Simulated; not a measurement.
Reactions of Cl₃HSTi, SMILES `[SH][Ti]([Cl])([Cl])[Cl]`.

Program: an electronic-structure code. Geometries: PBE0-D4/def2-TZVP. ΔE: electronic, gas phase. CCSD(T)/CBS adds triple-zeta CCSD(T) − MP2 to the extrapolated MP2 energy (def2 sets, frozen cores). This one scheme is used for every species. Functionals use def2-TZVPP. def2 core potentials past Kr. For Br, I, Ti outer-core shells are correlated without core-valence functions, which leaves a few kJ/mol of doubt a bond. Scalar relativity is left out up to krypton. One conformer a species, not always the lowest.

| reaction | ωB97M-V (kJ/mol) | ωB97X-V (kJ/mol) | CCSD(T)/CBS(def2) (kJ/mol) |
| --- | --- | --- | --- |
| `[SH][Ti]([Cl])([Cl])[Cl]` + `COB(Br)Br` → `[Cl][Ti]([Cl])([Cl])[Br]` + `COB(S)Br` | -48 | -50 | -49 |
| `[SH][Ti]([Cl])([Cl])[Cl]` + H₂O → `[OH][Ti]([SH])([Cl])[Cl]` + HCl | 10 | 5 | 20 |
| `[SH][Ti]([Cl])([Cl])[Cl]` + `N[SiH2]I` → `[Cl][Ti]([Cl])([Cl])[I]` + `N[SiH2]S` | -10 | -10 | -16 |
| `[SH][Ti]([Cl])([Cl])[Cl]` + `C[SiH2]C(O)F` → `[OH][Ti]([Cl])([Cl])[Cl]` + `C[SiH2]C(F)S` | -55 | -57 | -49 |
| `[SH][Ti]([Cl])([Cl])[Cl]` + `FCCCS` → `[SH][Ti]([SH])([Cl])[Cl]` + `FCCCCl` | 61 | 62 | 58 |
| `[SH][Ti]([Cl])([Cl])[Cl]` + H₂S → `[SH][Ti]([SH])([Cl])[Cl]` + HCl | 55 | 56 | 50 |
| `[SH][Ti]([Cl])([Cl])[Cl]` + H–F → `[F][Ti]([SH])([Cl])[Cl]` + HCl | -24 | -29 | -6 |
| `[SH][Ti]([Cl])([Cl])[Cl]` + H–F → `[F][Ti]([Cl])([Cl])[Cl]` + H₂S | -80 | -87 | -58 |
| `[SH][Ti]([Cl])([Cl])[Cl]` + HI → `[Cl][Ti]([Cl])([Cl])[I]` + H₂S | -43 | -43 | -52 |
| `[SH][Ti]([Cl])([Cl])[Cl]` + CH₃OH → `C[O][Ti]([SH])([Cl])[Cl]` + HCl | -13 | -18 | -11 |

Largest T1 diagnostic: 0.027, for `[SH][Ti]([SH])([Cl])[Cl]`, so its coupled-cluster energy is less sure.

Wall-clock times of runs on species here (2 to 12 atoms): PBE0-D4/def2-TZVPP single point (23 runs), 0.15 to 8.6 s each on 2 to 4 threads, plus one NVIDIA H100 GPU for one of the runs; PBE0-D4/def2-TZVP vibrational analysis (20 runs), 0.8 s to 3.7 min each on 2 to 4 threads. They ran on various AMD EPYC, Arm Neoverse and Intel Xeon processors (where recorded). Some hosts and some GPUs were shared with other jobs. The program was a development build.
